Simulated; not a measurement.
`N=C[O][AlH2]` and `COC=N` differ in one atom or group.

PBE0-D4/def2-TZVP geometries, multiplicity 1. Each molecule was computed in one conformer, which needn't be the lowest.

```csv
property,`N=C[O][AlH2]`
LUMO energy (PBE/def2-TZVPP) / eV,-2.36
LUMO energy (PBE0/def2-TZVPP) / eV,-1.58
HOMO energy (PBE0/def2-TZVPP) / eV,-8.01
HOMO energy (ωB97M-V/def2-TZVPP) / eV,-10.44
HOMO–LUMO gap (ωB97M-V/def2-TZVPP) / eV,10.47
LUMO energy (B3LYP/def2-TZVPP) / eV,-1.81
```

Question: Give the same properties after the change, and the shifts. (An estimate is asked.)

Answer: Computed: 
```
                               property  `COC=N`  shift
      LUMO energy (PBE/def2-TZVPP) / eV    -0.50   1.86
     LUMO energy (PBE0/def2-TZVPP) / eV     0.62   2.20
     HOMO energy (PBE0/def2-TZVPP) / eV    -7.87   0.14
  HOMO energy (ωB97M-V/def2-TZVPP) / eV   -10.19   0.25
HOMO–LUMO gap (ωB97M-V/def2-TZVPP) / eV    13.07   2.60
    LUMO energy (B3LYP/def2-TZVPP) / eV     0.32   2.13
```

With PBE0 the HOMO rises by 0.14 eV and the LUMO rises by 2.20 eV, so the gap widens by about 2.06 eV. PBE moves the HOMO by -0.02 eV and ωB97M-V by 0.25 eV. The zero-point energy changes by 66.8 kJ/mol with +3 modes.

B3LYP here is the variant with VWN-RPA as its local correlation; programs differ in this.

Positive LUMOs are unbound, so they and the gaps depend on the basis.

Wall times of runs on species here (8 to 9 atoms): PBE0-D4/def2-TZVPP single point (2 runs), 2.6 to 2.8 s each; B97M-V/def2-TZVPP single point (2 runs), 9 to 9.5 s each; PBE0-D4/def2-TZVP relaxation (2 runs), 22 s to 1.9 min each; PBE0-D4/def2-TZVP vibrational analysis (2 runs), 98 to 99 s each. They ran on 2 threads of Arm Neoverse V1. The hosts were shared, so the times are rough. The program was a development build.
